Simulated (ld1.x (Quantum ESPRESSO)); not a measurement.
# Cm TM: all-electron and pseudo phase curves

* Element: curium
* Generator: ld1.x (Quantum ESPRESSO) 7.5
* Type: norm-conserving Troullier–Martins (Kleinman–Bylander form)
* Functional: PBE
* Relativity: scalar-relativistic
* Frozen core: [Xe] 4f14 5d10
* Valence charge: 18
* Reference configuration: 5f7 6s2 6p6 6d1 7s0 7p0 (charge +2)
* Partial waves: 6s (bound): rc 1.60 bohr; 6d (bound): rc 2.90 bohr; 5f (bound): rc 1.30 bohr; 6p (bound): rc 1.75 bohr
* Local potential: the p channel
* Core correction: a·sin(br)/r model core, default radius (core density twice the valence density)

The phase is arctan(r·u′/u) with u = r·R(r), unwrapped; energies in Ry, scanned from -7 to 5 Ry. A pole is an energy at which the radial function vanishes at the test radius. The pseudo phase is shifted by a multiple of π to meet the all-electron one at the reference energy, and phase errors are pseudo minus all-electron; the curves can meet again beyond the range given. Levels narrower than the energy grid can be missing from the lists of poles.

| channel | radius (bohr) | reference energy (Ry) | poles, all-electron | poles, pseudo | unbroken range about the reference energy with phases within 0.05 rad | phase error 1 Ry above the reference energy (rad) |
| --- | --- | --- | --- | --- | --- | --- |
| s | 3.13 | -5.14 | -5.12, 0.71 | -5.12, 0.57 | below -1.5 | -0.000 |
| p | 3.13 | -2.93 | -2.81, 2.41 | -2.81, 2.27 | below -0.3 | -0.001 |
| d | 3.13 | -1.07 | -0.39, 4.93 | -0.40, 4.48 | below 1.2 | -0.003 |
| f | 3.13 | -1.52 | -1.48, 2.43 | -1.48, 2.58 | below 0.3 | +0.003 |

Phases in the f channel:

```csv
E (Ry),all-electron,pseudo
-7.00,1.446,1.446
-6.74,1.444,1.444
-6.48,1.441,1.441
-6.22,1.438,1.438
-5.96,1.435,1.435
-5.70,1.432,1.432
-5.44,1.428,1.428
-5.18,1.424,1.424
-4.92,1.420,1.420
-4.66,1.416,1.416
-4.40,1.411,1.411
-4.14,1.405,1.405
-3.88,1.399,1.399
-3.62,1.392,1.392
-3.36,1.384,1.384
-3.10,1.374,1.375
-2.84,1.363,1.363
-2.58,1.350,1.350
-2.32,1.332,1.332
-2.06,1.306,1.306
-1.80,1.249,1.250
-1.54,-0.703,-0.702
-1.28,-1.783,-1.783
-1.02,-1.852,-1.851
-0.76,-1.908,-1.906
-0.50,-1.978,-1.975
-0.24,-2.083,-2.076
0.02,-2.267,-2.251
0.28,-2.646,-2.601
0.54,-3.361,-3.275
0.80,-3.998,-3.934
1.06,-4.309,-4.271
1.32,-4.465,-4.439
1.58,-4.558,-4.537
1.84,-4.620,-4.602
2.10,-4.666,-4.649
2.36,-4.703,-4.686
2.62,-4.735,-4.717
2.88,-4.765,-4.745
3.14,-4.795,-4.771
3.40,-4.827,-4.797
3.66,-4.864,-4.826
3.92,-4.911,-4.858
4.18,-4.977,-4.898
4.44,-5.083,-4.951
4.70,-5.286,-5.029
4.96,-5.780,-5.159
```

Time and hardware: the calculation behind this took 2.4 s of wall time on one thread (processor not recorded).
